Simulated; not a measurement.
Calculated with an electronic-structure code (gas phase, PBE0-D4/def2-TZVP geometries, no zero-point term in ΔE). CBS: MP2 limit from def2 TZ/QZ plus the TZ coupled-cluster correction, frozen cores. This one scheme is used for every species. DFT in def2-TZVPP. B3LYP here is the variant with VWN-RPA as its local correlation; programs differ in this. HSE06 is defined as in plane-wave codes. Scalar relativity is left out up to krypton.

`C#[C][ZnH]` + `F[Si]Cl` → `C#[C][Zn][F]` + `[SiH]Cl`  (redistribution)

`C#[C][ZnH]`:

Cartesian coordinates in Å:
```
C 0.281 -0.991 -1.187
C 0.062 -0.226 -0.274
Zn -0.273 0.960 1.148
H 0.473 -1.664 -1.991
H -0.544 1.921 2.304
```

`F[Si]Cl`:

Cartesian coordinates in Å:
```
F 0.445 1.288 -0.193
Si -0.133 -0.088 -0.777
Cl -0.312 -1.200 0.971
```

`C#[C][Zn][F]`:

Cartesian coordinates in Å:
```
C -1.115 0.822 -0.796
C -0.272 0.201 -0.194
Zn 1.016 -0.749 0.725
F 2.230 -1.645 1.592
H -1.859 1.371 -1.327
```

`[SiH]Cl`:

Cartesian coordinates in Å:
```
Si 0.493 0.013 0.662
Cl -1.366 0.653 -0.008
H 0.873 -0.667 -0.654
```

```
             level  ΔE (kJ/mol)  difference from CCSD(T)/CBS
       LDA (SPW92)        129.7                         18.3
            PBE-D4        119.1                          7.7
         revPBE-D4        117.1                          5.7
           BLYP-D4        121.0                          9.6
            B97M-V        125.7                         14.3
           PBE0-D4        118.5                          7.1
          B3LYP-D4        121.4                         10.0
        r2SCANh-D4        122.0                         10.6
        r2SCAN0-D4        121.5                         10.1
          HSE06-D4        118.1                          6.7
          BHLYP-D4        119.9                          8.5
      CAM-B3LYP-D4        123.0                         11.6
           ωB97X-V        117.1                          5.7
           ωB97M-V        126.8                         15.4
          PBE-QIDH        116.8                          5.4
               PBE        118.3                          6.9
            revPBE        114.4                          3.0
              BLYP        119.1                          7.7
            r2SCAN        121.9                         10.5
              PBE0        117.8                          6.4
             B3LYP        120.1                          8.7
           r2SCANh        121.8                         10.4
           r2SCAN0        121.3                          9.9
             HSE06        117.5                          6.1
             BHLYP        118.9                          7.5
         CAM-B3LYP        122.3                         10.9
           LC-ωPBE        114.9                          3.5
RPA@PBE/def2-TZVPP        112.5                          1.1
       HF/def2-SVP         95.6                        -15.8
      MP2/def2-SVP        105.5                         -5.9
     CCSD/def2-SVP         97.2                        -14.2
     HF/def2-TZVPP        109.9                         -1.5
    MP2/def2-TZVPP        119.5                          8.1
SCS-MP2/def2-TZVPP        115.3                          3.9
CCSD(T)/def2-TZVPP        115.3                          3.9
     HF/def2-QZVPP        107.5                         -3.9
    MP2/def2-QZVPP        116.4                          5.0
      HF/CBS(def2)        107.2                         -4.2
     MP2/CBS(def2)        115.6                          4.2
    CCSD/CBS(def2)        109.1                         -2.3
       CCSD(T)/CBS        111.4                            0
```

Largest T1 diagnostic among the species: 0.017.

Leaving LDA and LC-ωPBE aside and taking each functional with its dispersion term where it has one, the values spread over 10.0 kJ/mol, from PBE-QIDH to ωB97M-V. LDA lies +11.4 kJ/mol from PBE without D4. At CCSD(T), def2-SVP lies −11.1 kJ/mol from the extrapolated value and def2-TZVPP +3.9 kJ/mol. In def2-TZVPP, CCSD(T) changes the Hartree–Fock value by +5.5 kJ/mol (the triples alone add +2.3 kJ/mol) and MP2 changes it by +9.6 kJ/mol.

CCSD(T)/CBS has its own doubt, a few kJ/mol, so smaller differences from it don't rank the levels.

Wall times of runs on species here (3 to 5 atoms): CCSD(T)/def2-SVP single point (2 runs), 0.51 to 0.55 s each; PBE0-D4/def2-TZVPP single point (4 runs), 0.86 to 2.5 s each; r2SCANh-D4/def2-TZVPP single point (4 runs), 1.7 to 4.6 s each; CCSD(T)/def2-TZVPP single point (2 runs), 2.2 to 2.9 s each; wB97M-V/def2-TZVPP single point (4 runs), 3.5 to 11 s each; PBE0-D4/def2-TZVP vibrational analysis (3 runs), 9.5 to 67 s each. They ran on 2 threads of various AMD EPYC, Arm Neoverse and Intel Xeon processors (where recorded). Some hosts were shared, and the program was a development build.
